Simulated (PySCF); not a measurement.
CH5AlSe (SMILES [CH3][AlH][SeH]), singlet, at a GFN2-xTB geometry (such geometries of metal compounds can be far from the true shape).

Here is a job for PySCF.
```python
from pyscf import gto, scf, dft, solvent

mol = gto.M(
    atom='''
Al    0.031621   -0.661465    1.021935
H    -1.241233   -1.337807    1.573067
C     1.798305   -0.799710    1.901402
H     1.760100   -1.406179    2.812949
H     2.198001    0.181830    2.186893
H     2.553620   -1.253393    1.246917
Se   -0.431273    0.503726   -0.932288
H    -1.808107    0.086162   -0.815616
''',
    basis='6-31g',
    charge=0,
    spin=0,
    verbose=4,
)

mf = dft.RKS(mol)
mf.xc = 'm062x'
mf = mf.PCM()
mf.with_solvent.method = 'IEF-PCM'
mf.with_solvent.eps = 8.93
mf.with_solvent.r_probe = 0.5
mf.kernel()
```

### Question
What does this run give for the total energy, nuclear repulsion energy, HOMO-LUMO gap, Mulliken (on the basis functions themselves) charges in atom order, number of basis functions, HOMO energy?

### Answer

| Item | Value |
|---|---|
| total energy | -2684.6844 Eh |
| nuclear repulsion energy | 207.5874 Eh |
| HOMO-LUMO gap | 7.89 eV |
| Mulliken (on the basis functions themselves) charges in atom order | Al1 0.73, H2 -0.16, C3 -0.83, H4 0.19, H5 0.19, H6 0.19, Se7 -0.31, H8 0.01 |
| number of basis functions | 59 |
| HOMO energy | -8.34 eV |
